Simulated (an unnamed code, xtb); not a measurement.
# Ranking isomers of CH4FO2Si

8 gas-phase structures of CH4FO2Si, found in a search over its isomers (lower ones may exist). Each was relaxed with GFN2-xTB; where two conformers were screened, the lower at r2SCAN-D4/def2-SVP is listed:

A. `O[CH][Si@H](O)F`, a doublet
B. a doublet given by its coordinates
C. a doublet given by its coordinates
D. `[O]CO[SiH2]F`, a doublet
E. `[CH2][Si](O)(O)F`, a doublet
F. `OCO[SiH]F`, a doublet
G. `[CH2]O[Si@H](O)F`, a doublet
H. `CO[Si](O)F`, a doublet

B (Å):

```xyz
9

C    -1.0774    0.2302    0.7641
F     0.8303    0.6887   -1.1928
O     0.4786    2.4577    0.8741
O     1.7536   -0.0011    1.0846
Si    0.7473    1.0440    0.3820
H    -1.8020    0.9201    0.3675
H    -1.0579   -0.7155    0.2456
H    -1.1286    0.1381    1.8354
H     2.1545   -0.7121    0.5881
```

Close contacts (Å): C1–Si5 2.03, F2–Si5 1.62, O3–Si5 1.52, O4–Si5 1.61, C1–H6 1.08, C1–H7 1.08, C1–H8 1.08, O4–H9 0.96.

C (Å):

```tsv
atom	x (Å)	y (Å)	z (Å)
C	0.4096	-0.8128	-0.0108
F	2.3751	1.4778	-0.1597
O	1.1860	-0.4374	1.0716
O	2.5557	1.4275	2.5694
Si	2.3465	0.6940	1.2492
H	0.6100	-1.8586	-0.2629
H	0.5748	-0.1746	-0.8825
H	-0.6430	-0.7253	0.2852
H	3.5329	-0.2147	1.1199
```

Close contacts (Å): C1–O3 1.38, F2–Si5 1.61, O3–Si5 1.63, O4–Si5 1.52, C1–H6 1.09, C1–H7 1.09, C1–H8 1.10, Si5–H9 1.50.

**Question.** Estimate their order in r2SCAN-D4/def2-SVP energy at these geometries, lowest first.

**Answer.** Calculated order at r2SCAN-D4/def2-SVP: E (0.0), H (17.9), G (18.7), B (30.0), A (35.8), F (52.0), C (53.1), D (58.4) kcal/mol. Less than 1 kcal/mol parts H and G, so the order within that pair means little.

Energies above the lowest of each column, in kcal/mol; the last columns are at B3LYP-D3(BJ)/def2-SVP geometries and were run for some of them only (a dash: not run or not comparable):

```tsv
structure	GFN2-xTB	HF/STO-3G	r2SCAN-D4/def2-SVP	B3LYP-D3(BJ)/def2-SVP	CCSD(T)/def2-SVP + ΔMP2/def2-TZVPP
E	10.7	0.0	0.0	0.0	0.0
H	2.6	7.0	17.9	15.2	20.3
G	0.0	7.2	18.7	15.4	–
B	8.7	15.8	30.0	–	–
A	27.1	20.4	35.8	–	–
F	25.3	27.5	52.0	–	–
C	12.4	18.2	53.1	–	–
D	27.4	13.5	58.4	–	–
```

CCSD(T)/def2-SVP + ΔMP2/def2-TZVPP puts E lowest of those it was run on; GFN2-xTB picks G. Some further structures that were screened fall inside this span and aren't listed. Flexible structures stand in one conformer each, not always the lowest. Frequencies (B3LYP-D3(BJ)/def2-SVP) were run for E, H alone. Open shells are spin-unrestricted. ΔMP2 is the change of the MP2 energy from the smaller to the larger basis.

Over these structures GFN2-xTB departs from r2SCAN-D4/def2-SVP by 11.0 kcal/mol on average once a common shift is removed. The r2SCAN-D4/def2-SVP energy: about 2.6 s on a shared host (unnamed code).

Hardware for the timed runs behind this: 2 threads of Arm Neoverse V2. The machines were shared, and the unnamed code was a development build.
